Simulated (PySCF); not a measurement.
A PySCF script (with the pyscf-properties extension) for the NMR shieldings of SMILES FB(C1=C(F)[C@H]1B(C)C)F, C₅H₇B₂F₃, on a GFN2-xTB geometry:

```python
import basis_set_exchange as bse
import numpy as np
from pyscf import gto, dft
from pyscf.prop import nmr

atoms = """
C    -1.477180    1.049707   -1.628692
B    -0.771977    0.205693   -0.504464
C    -1.511215   -0.169516    0.833912
C     0.704112   -0.258126   -0.717242
C     1.203330   -1.536203   -0.158798
F     1.172071   -2.825868   -0.359901
C     1.637966   -0.520671    0.532120
B     2.389464    0.122542    1.673867
F     2.976950   -0.583909    2.623994
F     2.502829    1.430232    1.810930
H    -1.266072    2.103920   -1.443707
H    -2.559642    0.950732   -1.632621
H    -1.110153    0.836346   -2.629775
H    -0.838371   -0.219568    1.688644
H    -2.326518    0.505759    1.080476
H    -1.954070   -1.161525    0.734913
H     1.221478    0.082486   -1.614642
"""
names = dict.fromkeys(["C", "B", "F", "H"], "pcSseg-1")
basis = {el: gto.basis.parse(bse.get_basis(n, elements=[el], fmt="nwchem")) for el, n in names.items()}
mol = gto.M(atom=atoms, basis=basis, charge=0, verbose=0)
mf = dft.RKS(mol, xc="PBE0")
mf.grids.level = 2
mf.grids.alignment = dft.numint.BLKSIZE   # the property module wants whole blocks of grid points
mf.conv_tol = 1e-9
mf.kernel()

calc = nmr.RKS(mf)   # GIAO
C = mf.mo_coeff
Co = C[:, mf.mo_occ > 0]
resp = mf.gen_response(singlet=True, hermi=2)
def vind(x):   # induced exchange potential for any number of trial vectors
    d = np.einsum("pi,xij,qj->xpq", C, 2 * x.reshape(-1, C.shape[1], Co.shape[1]), Co, optimize=True)
    return np.einsum("xpq,pi,qj->xij", resp(d - d.transpose(0, 2, 1)), C, Co, optimize=True).ravel()
mo1, _ = nmr.rhf.solve_mo1(calc, with_cphf=vind)
sigma = calc.kernel(mo1)
for i, s in enumerate(sigma):   # ppm
    print("%2d %-2s %9.2f" % (i, mol.atom_pure_symbol(i), np.trace(s) / 3))
```

Question: Give the expected output.

Answer: 
```
 0 C     171.30
 1 B      13.85
 2 C     176.42
 3 C     148.94
 4 C       7.57
 5 F     259.25
 6 C     110.90
 7 B      81.56
 8 F     250.09
 9 F     257.16
10 H      30.89
11 H      30.48
12 H      30.57
13 H      30.83
14 H      30.76
15 H      31.57
16 H      29.06
```

These numbers come from an equivalent density-fitted implementation of the same equations, which agrees with the script to about 0.01 ppm for H and up to a few tenths of a ppm for heavy atoms, so last digits may differ.

Size and cost of the density-fitted run: 205 basis functions, 68 s wall time on 1 thread of an Arm Neoverse N1, shared host; peak memory 0.91 GiB.
